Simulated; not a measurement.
Results of a calculation; reference values are marked as such.
Valence configurations of Ra+ (all share [Rn]). Code: a radial shooting solver on a logarithmic mesh with Libxc functionals. Model: Dirac Kohn-Sham, PBE, spin-unpolarised, spherical densities, point nucleus; open shells are shared between the two j in proportion to 2j + 1. Energies are relative to 7s1; eigenvalues in eV.

valence      E (eV)  e(5f5/2)  e(5f7/2)  e(6d3/2)  e(6d5/2)  e(7p1/2)
7s1           0.000         -         -         -         -         -
6d0.5 7s0.5   0.809         -         -    -5.996    -5.674         -
6d1           1.643         -         -    -5.709    -5.399         -
5f0.5 7s0.5   2.731    -2.254    -2.124         -         -         -
7p1           2.997         -         -         -         -    -5.815
5f1           5.478    -2.385    -2.272         -         -         -

NIST lists [Rn] 7s1 as the ground configuration; this level of theory agrees among the configurations tried. The energies are those of spherical spin-averaged densities, not of single terms.

Cost: 6 timed runs behind this took 0.21 to 0.31 s of wall time each (median 0.24 s), on one thread (processor not recorded).
